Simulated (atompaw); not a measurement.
**Plane-wave convergence, PAW (atompaw) potential for Tc**

* Element: technetium (Tc)
* Generator: atompaw 4.2.0.5
* Type: PAW
* Functional: PBE
* Relativity: scalar-relativistic
* Frozen core: [Kr]
* Valence charge: 7
* Reference configuration: 4d5 5s1.5 5p0.5
* Partial waves: 5s (bound): rc 2.55 bohr; 5s channel at 0.1 Ry: rc 2.55 bohr; 5p (bound): rc 2.60 bohr; 5p channel at 0.15 Ry: rc 2.60 bohr; 4d (bound): rc 2.60 bohr; 4d channel at 3.1 Ry: rc 2.60 bohr
* Local potential: troulliermartins scheme with l = 3 at 0.5 Ry, radius 2.20 bohr
* Core correction: smooth core density matched at 1.55 bohr
* Augmentation charge: sinc compensation charge, radius 2.05 bohr; PAW radius 2.60 bohr; waves and projectors: custom rrkj vanderbiltortho

The pseudo-atom Hamiltonian at the reference potential is diagonalised in spherical Bessel functions j_l(qr) that vanish at 20 bohr, with q² up to the cutoff. All-electron valence levels (Ry): 5s -0.4063, 5p -0.1303, 4d -0.5423.

Question: How do the lowest levels (Ry) of each channel move with the cutoff, and are there ghosts?

Answer:

| cutoff (Ry) | s #1 | s #2 | p #1 | p #2 | p #3 | d #1 | f #1 | Σ f·Δε (mRy) |
| --- | --- | --- | --- | --- | --- | --- | --- | --- |
| 8 | -2.5686 | -0.4061 | -1.3793 | -0.1300 | 0.0279 | -0.3182 | 0.0916 | 1121.1 |
| 10 | -3.7694 | -0.4062 | -2.1008 | -0.1302 | 0.0279 | -0.4926 | 0.0916 | 249.0 |
| 12 | -4.6687 | -0.4063 | -2.4878 | -0.1302 | 0.0279 | -0.5348 | 0.0916 | 38.0 |
| 15 | -5.2923 | -0.4063 | -2.7758 | -0.1303 | 0.0279 | -0.5415 | 0.0916 | 4.2 |
| 18 | -5.8146 | -0.4064 | -2.8769 | -0.1303 | 0.0279 | -0.5420 | 0.0916 | 1.9 |
| 21 | -5.9738 | -0.4064 | -2.9390 | -0.1303 | 0.0279 | -0.5421 | 0.0916 | 1.2 |
| 25 | -6.0477 | -0.4064 | -2.9864 | -0.1303 | 0.0279 | -0.5423 | 0.0916 | 0.4 |
| 30 | -6.0841 | -0.4064 | -3.0029 | -0.1303 | 0.0279 | -0.5423 | 0.0916 | 0.2 |
| 35 | -6.0909 | -0.4064 | -3.0070 | -0.1303 | 0.0279 | -0.5423 | 0.0916 | 0.1 |
| 400 | -6.0936 | -0.4064 | -3.0079 | -0.1303 | 0.0279 | -0.5423 | 0.0916 | 0.0 |

Result: ghost states, extra bound levels that the all-electron valence spectrum of the same l lacks: s at -82.9 eV, p at -40.9 eV (a true bound ghost makes a file unfit for plane-wave use); 10 mRy is reached at 15 Ry and 1 mRy at 25 Ry.

Timing: the atompaw run behind this took 6.2 s of wall time on one thread (processor not recorded).
